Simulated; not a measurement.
Reactions of C₂H₇ClSSi (`C[SiH](S)CCl`).

Computed with an electronic-structure code on PBE0-D4/def2-TZVP structures; ΔE is electronic, products minus reactants. CCSD(T)/CBS adds triple-zeta CCSD(T) − MP2 to the extrapolated MP2 energy (def2 sets, frozen cores). This one scheme is used for every species, atoms too. Functionals use def2-TZVPP. No spin–orbit coupling; open shells (•) take unrestricted orbitals. Spin–orbit coupling would lower the free atoms: a little for C, Cl, S, Si. def2 core potentials past Kr. For Se, Sn outer-core shells are correlated without core-valence functions, so the limit isn't a true one: a few kJ/mol of doubt a bond, and 10 to 20 or more in all where bonds break to atoms. Scalar relativity is left out up to krypton. One conformer a species, not always the lowest. Close contacts that the SMILES don't draw, and that count in the energies: Al···S 2.52 Å in `C[SiH](S)[SiH2][AlH2]`.

```
                                                                     reaction  PBE0-D4 (kJ/mol)  HF/CBS(def2) (kJ/mol)  ωB97M-V (kJ/mol)  CCSD(T)/CBS(def2) (kJ/mol)
                 `C[SiH](S)CCl` + `N[SiH](N)O` → `CO[SiH](N)N` + `S[SiH2]CCl`               105                     86               105                         108
                                            `C[SiH](S)CCl` → `CCl` + `C[Si]S`               172                    149               163                         167
                           `C[SiH](S)CCl` → `[CH2]` (triplet) + `C[SiH](S)Cl`               302                    147               306                         304
                                  `C[SiH](S)CCl` + NH₃ → `C[SiH](N)S` + `CCl`               -54                    -77               -57                         -56
`C[SiH](S)CCl` + `[CH3][SnH2][SeH]` → `C[SiH](S)[SeH]` + `[CH3][SnH2][CH2]Cl`                39                     49                39                          36
                                `C[SiH](S)CCl` → 2 C• + Cl• + 7 H• + S• + Si•              4168                   3096              4179                        4161
                      `C[SiH](S)CCl` + `N[SiH3]` → `C[SiH](S)N[SiH3]` + `CCl`               -70                    -84               -72                         -73
                                  `C[SiH](S)CCl` + H₂O → `O[SiH](S)CCl` + CH₄               -98                   -120              -105                        -100
        `C[SiH](S)CCl` + `[AlH2][SiH2]Cl` → `C[SiH](S)[SiH2][AlH2]` + `ClCCl`                85                    151               106                         107
```

Largest T1 diagnostic: 0.014, for `C[Si]S`.

Wall-clock times of runs on species here (3 to 14 atoms): PBE0-D4/def2-TZVPP single point (21 runs), 0.2 to 15 s each on 2 to 4 threads, plus one NVIDIA H100 GPU for 2 of the runs; wB97M-V/def2-TZVPP single point (21 runs), 0.55 to 25 s each on 2 to 4 threads, plus one NVIDIA H100 GPU for 2 of the runs; CCSD(T)/def2-TZVPP single point (21 runs), 0.3 s to 14 min each on 2 to 4 threads, plus one NVIDIA H100 GPU for 2 of the runs; PBE0-D4/def2-TZVP vibrational analysis (15 runs), 0.8 s to 4.5 min each on 2 to 4 threads. They ran on various AMD EPYC, Arm Neoverse and Intel Xeon processors (where recorded). Some hosts and some GPUs were shared with other jobs. The program was a development build.
